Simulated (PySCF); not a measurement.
4-(methylthio)benzonitrile, C8H7NS.
Cartesian coordinates in Å at the PBE0-D3(BJ)/def2-SVP level; atoms count from 1:
```
atom  x, y, z in Å
C1     3.0916    0.3142   -0.2684
S2     2.1458   -1.1624    0.1258
C3     0.4987   -0.5742    0.2492
C4     0.1128    0.7605    0.0630
C5    -1.2218    1.1287    0.1822
C6    -2.1995    0.1737    0.4902
C7    -3.5718    0.5562    0.6108
N8    -4.6848    0.8686    0.7078
C9    -1.8137   -1.1647    0.6776
C10   -0.4843   -1.5313    0.5587
H11    3.0290    1.0652    0.5324
H12    4.1343   -0.0197   -0.3559
H13    2.7817    0.7533   -1.2278
H14    0.8498    1.5267   -0.1771
H15   -1.5138    2.1701    0.0354
H16   -2.5688   -1.9152    0.9177
H17   -0.1943   -2.5744    0.7062
```

Linear response at PBE0/def2-SVPD (PySCF, frozen core in the response, non-relativistic).

Static isotropic polarisability: 126.51 au (18.75 Å³), principal values 69.9, 110.6, 199.1 au.

Problem. What is the polarisability at 1064 nm and at the sodium D line?

Solution. 128.87 au at 1064 nm (+1.9 %), 135.09 au at 589.3 nm (+6.8 %). The rise at 589.3 nm is 3.65 times that at 1064 nm; a pure ω² law gives 3.26. The lowest singlet lies at 275 nm, shorter than both wavelengths.

Problem. What is the isotropic C6 coefficient between two such molecules, C6 = (3/π)∫α(iω)² dω?

Solution. 5343 au (Eh·bohr⁶) by a ten-point quadrature over imaginary frequencies, which is 3190 eV·Å⁶ or 308 J·nm⁶/mol.

Problem. Which effective excitation energy ω̄ makes London's formula C6 = (3/4)α²ω̄ exact here?

Solution. ω̄ = 4·C6/(3α²) = 0.445 Eh = 12.1 eV. A one-pole form α(ω) = α/(1 − ω²/ω̄²) fitted to the 1064 nm value gives 8.6 eV.

Problem. What molar refraction at the D line follows from R = (4π/3)·N_A·α′, with α′ the polarisability volume?

Solution. α′ = 20.02 Å³ gives R = 50.50 cm³/mol, for isolated, non-vibrating species.

Problem. What three-body coefficient follows from the one-pole estimate C9 = (3/4)·α·C6?

Solution. 507000 au. This is an estimate from the two numbers above, not a computed integral.

Problem. What n − 1 at the D line would an ideal gas of it have at 273.15 K and 1 atm (2.6868 × 10¹⁹ cm⁻³), by n − 1 = 2π·N·α′?

Solution. 33.79 × 10⁻⁴, a formal value whether or not that pressure can be reached.

The run took about 1.6 min of CPU time (one thread, shared machine). This is the whole response run at PBE0/def2-SVPD, SCF included.

One conformer stands for the species.
